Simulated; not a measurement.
Results of a calculation; reference values are marked as such.
Pu III, configuration [Xe] 4f14 5d10 5f6 6s1 6p6 6f1 (not the ground configuration). Code: a radial shooting solver on a logarithmic mesh with Libxc functionals. Model: scalar-relativistic Kohn-Sham, Wu-Cohen GGA, spin-polarised, spherical densities, finite nucleus; open shells are filled with parallel spins first (spin-orbit coupling, left out, can overturn this in heavy ions); Fermi nuclear charge, rms radius 5.8948 fm.

X-ray form factor f0, the Fourier transform of the density (f0(0) = 92):

| sin(theta)/lambda (1/angstrom) | f0 (electrons) |
|---|---|
| 0.05 | 90.542 |
| 0.1 | 87.444 |
| 0.15 | 83.635 |
| 0.2 | 79.266 |
| 0.25 | 74.737 |
| 0.3 | 70.402 |
| 0.4 | 62.816 |
| 0.5 | 56.580 |
| 0.6 | 51.308 |
| 0.8 | 42.797 |
| 1 | 36.362 |
| 1.25 | 30.176 |
| 1.5 | 25.204 |
| 2 | 18.202 |

Time and hardware: the calculation behind this took 0.37 s on one thread (processor not recorded).
